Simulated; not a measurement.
All-electron atom: the polonium ion Po4+ in [Kr] 4d10 4f14 5s2 5p5.5 5d10 6s2 6d0.5 (fractional occupations, a model configuration). Calculated with a radial shooting solver on a logarithmic mesh with Libxc functionals: Dirac Kohn-Sham, exchange-only B88, spin-unpolarised, spherical densities, finite nucleus; open shells fill j = l - 1/2 first; Fermi nuclear charge, rms radius 5.5628 fm.

Normalised radial functions P(r) = r R(r) (large component), r in bohr:

r	5d5/2
0.002804	0.0002
0.004424	0.0006
0.007037	0.0021
0.01119	0.0072
0.0178	0.0234
0.02808	0.0677
0.04466	0.1691
0.07103	0.3208
0.113	0.3597
0.1782	0.0067
0.2835	-0.5167
0.4508	-0.2295
0.717	0.7516
1.131	1.0243
1.799	0.4924
2.862	0.0851
4.551	0.0034
7.181	0.0000

5d5/2: eigenvalue -74.902 eV, 2 radial nodes at r = 0.179, 0.506 bohr, <r> = 1.16 bohr, 90 % of the charge inside 1.72 bohr.

The calculation behind this took 0.19 s of wall time on one thread (processor not recorded).
